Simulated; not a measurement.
Isomer energy: PBE against B3LYP (VWN5) for 9 period-3 main-group species (kcal/mol; each level at its own relaxed geometries; where no basis is named, def2-TZVP; DFT functionals carry a dispersion term only where D3 is named).

```
species                                                                                                                 quantity   PBE  B3LYP (VWN5)  PBE − B3LYP (VWN5)
---------------------------------------------  ---------------------------------------------------------------------------------  ----  ------------  ------------------
[H8NSi3]+, singlet                                         [NH2+]=[Si]([SiH3])[SiH3] (C2v) above [SiH2]=[N+]([SiH3])[SiH3] (C2v)  -1.2           6.2                -7.3
F2H6Si3, singlet                                                   F[SiH2][Si@@H](F)[SiH3] (C1) above F[SiH](F)[SiH2][SiH3] (Cs)   9.8           9.2                +0.6
[H6NSi2]+, singlet                                                         [NH3+][SiH]=[SiH2] (C1) above [SiH2]=[NH+][SiH3] (Cs)  18.9          27.7                -8.7
[H7OSi2]+ (SMILES [SiH3][OH+][SiH3]), singlet                               [OH2+][SiH2][SiH3] (C1) above [SiH3][OH+][SiH3] (Cs)  16.8          22.8                -6.1
Si(Me)4 (SMILES C[Si](C)(C)C), singlet                                              CC(C)(C)[SiH3] (C3v) above C[Si](C)(C)C (Td)  34.0          34.4                -0.4
Al2H2O3, singlet                                                    [O][Al][Al]([OH])[OH] (C2v) above [OH][Al]1[O][AlH][O]1 (Cs)  65.7          71.6                -5.9
H8Si5, singlet                                 [SiH3][Si]1([SiH3])[SiH]=[SiH]1 (C2v) above [SiH3][Si@@H]1[SiH]=[SiH][SiH2]1 (C1)  23.5          23.8                -0.3
Al2H4O2, singlet                                                        [OH][Al]([OH])[AlH2] (C2v) above [OH][AlH][O][AlH2] (Cs)  32.9          38.7                -5.8
H4O3Si2 (SMILES O[SiH]1O[SiH2]O1), singlet                          bonds 2 H–O, 2 H–Si, 4 O–Si (C1) above O[SiH]1O[SiH2]O1 (Cs)  26.3          25.4                +1.0
```

Over these rows PBE lies above B3LYP (VWN5) in 2 and below it in 7. Mean signed difference -3.66 kcal/mol (median -5.79), mean absolute 4.00 kcal/mol. Range: -8.7 ([H6NSi2]+, singlet) to +1.0 (H4O3Si2 (SMILES O[SiH]1O[SiH2]O1), singlet); nearest: H8Si5, singlet.

Energies are electronic, between relaxed structures, without zero-point terms. B3LYP (VWN5) is itself an approximate functional, so these are differences between two approximations. How the rows were picked: each rests on the lowest structure that B3LYP (VWN5) found for a species, and only if it has the bonds drawn (isomer and cluster sets apart). 18 such values of this class stand on points that pass the checks (modes over 15 cm⁻¹, clear bonding, no singlet with degenerate open orbitals and, where defined, T1 under 0.022 for singlets or 0.03 for open shells and <S²> within 0.1 of the pure value); species with a large T1 in CCSD(T) are not taken. For 13 of them PBE reaches like points (same bonds, angles within 12°, torsions within 30°, angle sums at three-coordinate atoms within 8°) that pass too; the other 5 are left out, so the spread may be understated. These 9, one a species, are a random draw from those not tabulated elsewhere. Differences are taken before rounding.
